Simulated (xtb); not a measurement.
Here is a job for xtb.
```
$ xtb mol.xyz --gfn 2 --chrg 0 --uhf 2 --json

# file mol.xyz
15

C      0.25810500     1.61005659    -1.27897079
Si    -0.12363230    -0.09155022    -0.29900619
C     -0.73203227    -1.88819897     0.47322274
C      1.69252362    -0.29976757     0.36371436
O     -1.09534832     0.79712445     0.79603221
H      0.96028164     1.45565335    -2.09936028
H      0.69243198     2.35867756    -0.61303408
H     -0.64626722     2.04413102    -1.70290150
H     -0.51617590    -1.96135055     1.54630561
H     -0.23942836    -2.73445673    -0.00574898
H     -1.80812858    -2.03778082     0.35411092
H      2.42167298     0.09159140    -0.34512197
H      1.84613086     0.23840435     1.30320670
H      1.95014350    -1.34242788     0.54781154
H     -1.47860015     0.25972567     1.48476329
```

### Question
What does this run give for the total energy, partial charges in atom order, dipole moment?

### Answer

With `--uhf 2` this is the triplet of trimethylsilanol, an excited state (the ground state is a closed-shell singlet), at a fixed geometry that isn't relaxed for it: that of the anion, a see-saw with C1 and C3 nearly opposite each other across silicon and stretched Si–C bonds, not the near-tetrahedral shape of the neutral molecule. The total energy comes out as -17.1596 Eh. The partial charges in atom order is C1 -0.17, Si2 0.43, C3 -0.19, C4 -0.13, O5 -0.49, H6 0.02, H7 0.03, H8 0.04, H9 0.01, H10 0.02, H11 0.03, H12 0.04, H13 0.05, H14 0.04, H15 0.28 and the dipole moment is 2.46 D.
